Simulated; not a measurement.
Saddle point of CH10N2Si, closed shell (SiNH₅ ([NH2][SiH3]) + CH₅N ([CH3][NH2]) → CH₈N₂Si ([CH3][NH][SiH2][NH2]) + H₂; bonds formed: Si1–N7, H2–H6; bonds broken: Si1–H2, H6–N7), PBE0-D4/def2-TZVP structure:

Si1  (-1.039, -0.106, 0.464)
H2  (0.239, -1.177, 1.399)
H3  (-1.861, 0.748, -0.476)
H4  (-1.973, -1.212, 0.793)
N5  (-0.485, 1.135, 1.492)
H6  (0.466, -1.301, 0.296)
N7  (0.163, -0.802, -0.775)
C8  (1.196, 0.094, -1.281)
H9  (-0.901, 2.051, 1.462)
H10  (0.047, 0.946, 2.323)
H11  (-0.260, -1.365, -1.505)
H12  (1.708, 0.544, -0.428)
H13  (0.771, 0.900, -1.885)
H14  (1.927, -0.455, -1.878)
(Å)

Energies are electronic, without zero-point energy. Barriers and step energies count from the start structure reached by relaxing down the imaginary mode; all methods use the PBE0-D4 structures, on which another method's saddle can fall below an end. Computed with an electronic-structure code (basis: def2-TZVPP, with def2-QZVPP for the basis limit); correlated methods freeze the cores. B3LYP uses VWN-RPA correlation. Extrapolation: Hartree–Fock as exp(−7.88 √X), correlation as X^−2.97.

| method | barrier (eV) | step energy (eV) |
| --- | --- | --- |
| SPW92 | 0.941 | -0.285 |
| PBE-D4 | 1.253 | -0.324 |
| BLYP-D4 | 1.409 | -0.398 |
| r2SCAN-D4 | 1.335 | -0.382 |
| B97M-V | 1.394 | -0.350 |
| PBE0-D4 | 1.373 | -0.322 |
| B3LYP-D4 | 1.499 | -0.385 |
| r2SCAN0-D4 | ? | -0.367 |
| BHLYP-D4 | 1.662 | -0.373 |
| CAM-B3LYP-D4 | 1.528 | -0.377 |
| wB97X-V | ? | -0.345 |
| wB97M-V | 1.516 | -0.348 |
| B2PLYP | 1.585 | -0.369 |
| PBE-QIDH | 1.488 | -0.345 |
| RPA on PBE | 1.616 | -0.319 |
| HF | 2.133 | -0.342 |
| MP2 | ? | -0.419 |
| CCSD | 1.675 | -0.335 |
| CCSD(T) | 1.584 | -0.347 |

Task: Fill in the withheld barriers. (To be estimated.)

Result: Computed: r2SCAN0-D4 1.425; wB97X-V 1.548; MP2 1.510 eV. Each is the energy of the saddle less that of the start structure, by the same method.

For comparison, the barrier by CCSD(T) at an estimated basis limit (MP2 extrapolated from triple and quadruple zeta, plus CCSD(T) − MP2 in triple zeta) is 1.552 eV.

T1 diagnostic: at most 0.011.

Labels in which every atom is bracketed show which atoms are joined, not bond orders.

For scale, one of the runs: CCSD(T)/def2-TZVPP, 275 basis functions, launched by `dft run in.yaml --threads 8 --pin off --events-out ev --progress --plain --max-ram 19148MiB`. Time: 99 s of wall clock on 8 CPU threads of an Arm Neoverse V1; the host was shared. Peak host memory: 7.6 GiB.
